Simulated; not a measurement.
These are PBE-D3(BJ)/def2-SVP values and carry that method's errors. Isolated molecules, 0 K electronic values unless said otherwise. One relaxed conformer stands for a flexible species; it need not be the lowest.  In the def2 sets, heavy atoms carry core potentials.

Reference species: [(CH3Sn)12O14(OH)6]2+ (charge +2, multiplicity 1).

```json
{
 "LUMO": "-7.45 eV",
 "HOMO–LUMO gap": "3.53 eV"
}
```

Changed species: [(CF3Sn)12O14(OH)6]2+ (R = CF3; the reference has R = CH3).

Problem. Predict the effect on the LUMO and HOMO–LUMO gap.

Solution. the LUMO falls by 1.59 eV, to -9.04 eV; the HOMO–LUMO gap decreases by 0.55 eV, to 2.98 eV.
